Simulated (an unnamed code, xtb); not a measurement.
Molecule: ZrH₃, charge 0, multiplicity 2. The spin state was set by rule; other spins were not relaxed. SMILES: [ZrH3]

Atoms: Zr1, H2, H3, H4. Bonds: Zr1-H2, Zr1-H3, Zr1-H4.

Optimised bond lengths (Å) and angles (degrees) at several levels: GFN-FF with xtb; B3LYP-D3(BJ)/def2-TZVP with the unnamed code; PBE0/def2-TZVP with the unnamed code.

| coordinate | GFN-FF | B3LYP-D3(BJ)/def2-TZVP | PBE0/def2-TZVP |
|---|---|---|---|
| Zr1-H2 | 1.683 | 1.862 | 1.856 |
| H2-Zr1-H3 | 120.0 | 117.2 | 116.8 |
